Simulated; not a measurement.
`C[Si](F)([SiH3])S` and `C[Si](F)(S)S` differ in one atom or group.

PBE0-D4/def2-TZVP geometries, multiplicity 1. Each molecule was computed in one conformer, which needn't be the lowest.

| property | `C[Si](F)([SiH3])S` |
| --- | --- |
| HOMO energy (PBE/def2-TZVPP) / eV | -6.43 |
| size of the dipole moment (B3LYP/def2-TZVPP) / D | 1.28 |
| size of the dipole moment (ωB97M-V/def2-TZVPP) / D | 1.28 |
| LUMO energy (PBE0/def2-TZVPP) / eV | -0.13 |
| HOMO energy (B3LYP/def2-TZVPP) / eV | -7.39 |
| LUMO energy (PBE/def2-TZVPP) / eV | -0.97 |

(1) Give the same properties after the change, and the shifts. (Estimate.)

Answers

(1) Computed: 
```json
{"property": "HOMO energy (PBE/def2-TZVPP) / eV", "`C[Si](F)(S)S`": "-6.49", "shift": "-0.06"}
{"property": "size of the dipole moment (B3LYP/def2-TZVPP) / D", "`C[Si](F)(S)S`": "1.19", "shift": "-0.09"}
{"property": "size of the dipole moment (ωB97M-V/def2-TZVPP) / D", "`C[Si](F)(S)S`": "1.19", "shift": "-0.09"}
{"property": "LUMO energy (PBE0/def2-TZVPP) / eV", "`C[Si](F)(S)S`": "0.12", "shift": "0.25"}
{"property": "HOMO energy (B3LYP/def2-TZVPP) / eV", "`C[Si](F)(S)S`": "-7.49", "shift": "-0.10"}
{"property": "LUMO energy (PBE/def2-TZVPP) / eV", "`C[Si](F)(S)S`": "-0.81", "shift": "0.16"}
```

With PBE0 the HOMO falls by 0.13 eV and the LUMO rises by 0.25 eV, so the gap widens by about 0.38 eV. PBE moves the HOMO by -0.06 eV and ωB97M-V by -0.22 eV. Dipoles are sizes alone; their direction can turn.

B3LYP here is the variant with VWN-RPA as its local correlation; programs differ in this.

Positive LUMOs are unbound, so they and the gaps depend on the basis.

Wall-clock times of runs on species here (10 to 12 atoms): PBE0-D4/def2-TZVPP single point (2 runs), 3.8 to 4.1 s each; wB97M-V/def2-TZVPP single point (2 runs), 13 to 14 s each; PBE0-D4/def2-TZVP relaxation (2 runs), 38 to 48 s each. They ran on 4 threads of AMD EPYC 7B13 or Arm Neoverse V2. The hosts were shared with other jobs. The program was a development build.
